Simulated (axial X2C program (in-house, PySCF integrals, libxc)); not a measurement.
RgC⁺: cheaper levels and CCSD(T), two-component

Calculated with an axial X2C code built on PySCF integrals. Two-component (2c) means X2C with spin–orbit coupling and atomic mean-field two-electron Coulomb and Gaunt terms. Basis: Rg dyall-cv3z [14s16p12d8f4g], C dyall-v3z [7s6p2d1f] (cores contracted in-house); Gaussian nuclei, density fitting, unrestricted open shells. Masses: Rg 282 u (mass number), C 12.000 u.

State: Ω = 0 (closed shell); fragments Rg+ + C.

```json
{"level": "PBE0", "Re (Å)": "1.738", "ωe (cm⁻¹)": "1071.6", "De (eV)": "6.01"}
{"level": "HF", "Re (Å)": "1.734", "ωe (cm⁻¹)": "1074.0", "De (eV)": "2.06"}
{"level": "CCSD", "Re (Å)": "1.740", "ωe (cm⁻¹)": "1081.3", "De (eV)": "5.65"}
{"level": "PBEsol", "Re (Å)": "1.749", "ωe (cm⁻¹)": "1040.4", "De (eV)": "7.31"}
```

Correlated methods: 14 electrons correlated (number of frozen shells: Rg 6 s, 5 p, 3 d, 2 f; C 1 s), 292 virtual spin orbitals or spinors in MP2, 90 natural virtuals in coupled cluster.

CCSD(T), same Hamiltonian and basis:

Re = 1.749 Å, ωe = 1058.7 cm⁻¹; T1 = 0.038 (Lee–Taylor normalisation).

Problem. Give the differences from CCSD(T) in the columns below.

Solution. 

```
 level  ΔRe (Å)  Δωe (cm⁻¹)
  PBE0   -0.011          13
    HF   -0.015          15
  CCSD   -0.009          23
PBEsol    0.000         -18
```

Occupations by symmetry block were frozen at the best pattern of an incomplete PBE0 search. Closed shells are restricted here (equal orbitals for both partners); the stretched side of such a curve lies too high. Dissociation energies refer to the lowest single-determinant-based atoms at the same level and basis. De is not given where an atomic determinant may have missed its ground term or J level, or where the truncated virtual space spoils (T). Coupled cluster ran in a truncated set of natural virtual spinors; the MP2 energy of the rest was added. (T) has no such correction and the atoms are truncated less, which lowers De at CCSD(T) by a hundredth of an eV or more. A 2c atom that is not at its ground J level misses part of its spin–orbit lowering, and De is too large by that part (0.04 eV or less for light atoms). This holds for PBE0, CCSD, PBEsol. Without a current term, density functionals place determinants with orbital angular momentum somewhat too high. The T1 diagnostic is large, a sign of multireference character.

Timing: 4 timed runs behind this (inputs of 2 atoms) took 3.8 to 60 s of wall time each, on one thread of Arm Neoverse V1. The hosts were shared with other jobs.
